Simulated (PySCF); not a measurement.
# Spinor energies of Fm⁴⁺ (fermium, charge +4)

Start: [Rn] 5f10; 5f5/2 filled at m_j = -5/2, -3/2, -1/2, +1/2, +3/2, +5/2; 5f7/2 filled at m_j = +1/2, +3/2, +5/2, +7/2. Calculated with PySCF 2.14 in dyall-v2z: generalised Hartree-Fock with the X2C-1e Hamiltonian and a Gaussian nucleus; one run each with spin-orbit coupling (SO) switched off, then screened by Boettger's factors.

```json
{"spinor shell": "1s1/2", "electrons": "2", "ε, spin-free (eV)": "-142954.4", "ε, screened SO (eV)": "-142815.8", "weight of nominal j (screened SO)": "1.000", "rms radius, screened SO (bohr)": "0.0134"}
{"spinor shell": "2s1/2", "electrons": "2", "ε, spin-free (eV)": "-27851.8", "ε, screened SO (eV)": "-27806.9", "weight of nominal j (screened SO)": "1.000", "rms radius, screened SO (bohr)": "0.0543"}
{"spinor shell": "2p1/2", "electrons": "2", "ε, spin-free (eV)": "-22488.2", "ε, screened SO (eV)": "-26875.6", "weight of nominal j (screened SO)": "1.000", "rms radius, screened SO (bohr)": "0.0451"}
{"spinor shell": "2p3/2", "electrons": "4", "ε, spin-free (eV)": "-22488.2", "ε, screened SO (eV)": "-21036.1", "weight of nominal j (screened SO)": "1.000", "rms radius, screened SO (bohr)": "0.0557"}
{"spinor shell": "3s1/2", "electrons": "2", "ε, spin-free (eV)": "-7347.0", "ε, screened SO (eV)": "-7331.9", "weight of nominal j (screened SO)": "1.000", "rms radius, screened SO (bohr)": "0.139"}
{"spinor shell": "3p1/2", "electrons": "2", "ε, spin-free (eV)": "-5871.9", "ε, screened SO (eV)": "-6906.0", "weight of nominal j (screened SO)": "1.000", "rms radius, screened SO (bohr)": "0.131"}
{"spinor shell": "3p3/2", "electrons": "4", "ε, spin-free (eV)": "-5871.9", "ε, screened SO (eV)": "-5517.0", "weight of nominal j (screened SO)": "1.000", "rms radius, screened SO (bohr)": "0.152"}
{"spinor shell": "3d3/2", "electrons": "4", "ε, spin-free (eV)": "-4708.2", "ε, screened SO (eV)": "-4864.4", "weight of nominal j (screened SO)": "1.000", "rms radius, screened SO (bohr)": "0.132"}
{"spinor shell": "3d5/2", "electrons": "6", "ε, spin-free (eV)": "-4708.2", "ε, screened SO (eV)": "-4595.0", "weight of nominal j (screened SO)": "1.000", "rms radius, screened SO (bohr)": "0.137"}
{"spinor shell": "4s1/2", "electrons": "2", "ε, spin-free (eV)": "-2045.2", "ε, screened SO (eV)": "-2039.9", "weight of nominal j (screened SO)": "1.000", "rms radius, screened SO (bohr)": "0.297"}
{"spinor shell": "4p1/2", "electrons": "2", "ε, spin-free (eV)": "-1558.6", "ε, screened SO (eV)": "-1841.3", "weight of nominal j (screened SO)": "1.000", "rms radius, screened SO (bohr)": "0.295"}
{"spinor shell": "4p3/2", "electrons": "4", "ε, spin-free (eV)": "-1558.6", "ε, screened SO (eV)": "-1459.5", "weight of nominal j (screened SO)": "1.000", "rms radius, screened SO (bohr)": "0.334"}
{"spinor shell": "4d3/2", "electrons": "4", "ε, spin-free (eV)": "-1108.8", "ε, screened SO (eV)": "-1148.4", "weight of nominal j (screened SO)": "1.000", "rms radius, screened SO (bohr)": "0.330"}
{"spinor shell": "4d5/2", "electrons": "6", "ε, spin-free (eV)": "-1108.8", "ε, screened SO (eV)": "-1078.7", "weight of nominal j (screened SO)": "1.000", "rms radius, screened SO (bohr)": "0.341"}
{"spinor shell": "4f5/2", "electrons": "6", "ε, spin-free (eV)": "-658.21", "ε, screened SO (eV)": "-666.90", "weight of nominal j (screened SO)": "0.999", "rms radius, screened SO (bohr)": "0.325"}
{"spinor shell": "4f7/2", "electrons": "8", "ε, spin-free (eV)": "-658.21", "ε, screened SO (eV)": "-646.96", "weight of nominal j (screened SO)": "0.999", "rms radius, screened SO (bohr)": "0.330"}
{"spinor shell": "5s1/2", "electrons": "2", "ε, spin-free (eV)": "-524.54", "ε, screened SO (eV)": "-522.79", "weight of nominal j (screened SO)": "1.000", "rms radius, screened SO (bohr)": "0.604"}
{"spinor shell": "5p1/2", "electrons": "2", "ε, spin-free (eV)": "-366.24", "ε, screened SO (eV)": "-439.52", "weight of nominal j (screened SO)": "1.000", "rms radius, screened SO (bohr)": "0.625"}
{"spinor shell": "5p3/2", "electrons": "4", "ε, spin-free (eV)": "-366.24", "ε, screened SO (eV)": "-339.92", "weight of nominal j (screened SO)": "1.000", "rms radius, screened SO (bohr)": "0.706"}
{"spinor shell": "5d3/2", "electrons": "4", "ε, spin-free (eV)": "-206.47", "ε, screened SO (eV)": "-217.44", "weight of nominal j (screened SO)": "0.984", "rms radius, screened SO (bohr)": "0.779"}
{"spinor shell": "5d5/2", "electrons": "6", "ε, spin-free (eV)": "-206.47", "ε, screened SO (eV)": "-197.80", "weight of nominal j (screened SO)": "0.989", "rms radius, screened SO (bohr)": "0.804"}
{"spinor shell": "6s1/2", "electrons": "2", "ε, spin-free (eV)": "-117.20", "ε, screened SO (eV)": "-116.90", "weight of nominal j (screened SO)": "1.000", "rms radius, screened SO (bohr)": "1.32"}
{"spinor shell": "6p1/2", "electrons": "2", "ε, spin-free (eV)": "-74.542", "ε, screened SO (eV)": "-88.848", "weight of nominal j (screened SO)": "0.998", "rms radius, screened SO (bohr)": "1.43"}
{"spinor shell": "6p3/2", "electrons": "4", "ε, spin-free (eV)": "-74.542", "ε, screened SO (eV)": "-69.681", "weight of nominal j (screened SO)": "0.998", "rms radius, screened SO (bohr)": "1.67"}
{"spinor shell": "5f5/2", "electrons": "6", "ε, spin-free (eV)": "-61.396", "ε, screened SO (eV)": "-62.262", "weight of nominal j (screened SO)": "0.833", "rms radius, screened SO (bohr)": "1.09"}
{"spinor shell": "5f7/2", "electrons": "4", "ε, spin-free (eV)": "-61.396", "ε, screened SO (eV)": "-59.261", "weight of nominal j (screened SO)": "0.808", "rms radius, screened SO (bohr)": "1.12"}
```

```json
{"quantity": "E (hartree)", "spin-free": "-34682.14389", "screened SO": "-34837.37964"}
{"quantity": "M_J", "spin-free": "8", "screened SO": "8"}
{"quantity": "⟨J²⟩", "spin-free": "72.007", "screened SO": "72.008"}
{"quantity": "⟨L²⟩", "spin-free": "42.004", "screened SO": "46.081"}
{"quantity": "⟨S²⟩", "spin-free": "6.003", "screened SO": "5.698"}
```

Each row is a mean over spinors that exchange with the open shell spreads, by up to 11.988 eV (5d5/2).

Rows whose weight is well below 1 are mixtures of j = l ± 1/2: exchange outweighs spin-orbit coupling there, and the label is only the starting occupation.

Breit and QED terms are absent; they matter most for the inner s and p1/2 levels.

Densities and radii are taken from the X2C orbitals without a picture-change correction, which distorts them close to the nucleus.

Without spin-orbit coupling the j labels of p, d and f shells carry no meaning; the spin-free column gives the mean over the occupied spinors of each nl shell.

Run times: of two timed runs behind this, the shorter needed 56 s of wall time and the longer 2.3 min, on 8 threads of Intel Xeon Platinum 8259CL. The hosts were shared with other jobs. Work shared with other runs, such as the integrals, isn't counted.
